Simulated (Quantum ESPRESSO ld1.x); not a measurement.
Species: Pa76+. Configuration: [Ne] 3s2 3p3.

Method: scalar-relativistic Kohn-Sham, LDA (Slater exchange, VWN5 correlation), spin-polarised, spherical densities, point nucleus; open shells are filled with parallel spins first; computed with ld1.x of Quantum ESPRESSO 7.5.

Energy parts (eV):
part                      energy
total                  -534808.6
kinetic                 656151.5
electron-nucleus      -1227841.0
Hartree                  42279.4
exchange-correlation     -5398.5

Orbitals (lengths in bohr, moments of r in powers of bohr):
orbital  occ.  eigenvalue (eV)  <1/r>
1s up       1          -120011  120.6
1s down     1          -119995  120.6
2s up       1         -27800.5  28.68
2s down     1         -27786.8  28.68
2p up       3         -24332.5  24.05
2p down     3         -24315.5  24.05
3s up       1         -11163.8  11.38
3s down     1         -11119.8  11.37
3p up       3         -10164.1  10.07
3p down     0         -10120.4  10.06

The highest occupied level is 3p up at -10164.1 eV. Spin moment in Bohr magnetons: 3.

The run behind this took 0.59 s (wall time) on one thread (processor not recorded).
